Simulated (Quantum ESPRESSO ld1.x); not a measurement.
Values are calculated unless marked as measured or tabulated.
Task: The aim is neutral fermium in [Rn] 5f12 7s2. What will ld1.x (Quantum ESPRESSO 7.5) do with this input?

```
 &input
    zed=100.0,
    iswitch=1,
    rel=0,
    dft='HF',
    config='[Rn] 5f12 7s2',
    prefix='ld1',
    max_out_wfc=37,
    file_charge='ld1.rho',
 /
```

Result: Refused. The program stops in ld1_setup with "HF not implemented yet": ld1.x has no Hartree-Fock; KLI and OEP are its exact-exchange options.

Output (excerpt):

```
     Program LD1 v.7.5 starts

 %%%%%%%%%%%%%%%%%%%%%%%%%%%%%%%%%%%%%%%%%%%%%%%%%%%%%%%%%%%%%%%%%%%%%%%%%%%%%%
     Error in routine ld1_setup (1):
     HF not implemented yet
 %%%%%%%%%%%%%%%%%%%%%%%%%%%%%%%%%%%%%%%%%%%%%%%%%%%%%%%%%%%%%%%%%%%%%%%%%%%%%%

     stopping ...
```

Run on one thread of a shared host, so times are rough (Intel(R) Xeon(R) Processor @ 2.60GHz): 0.2 s of CPU time, 0.9 s wall, peak memory 26 MiB.
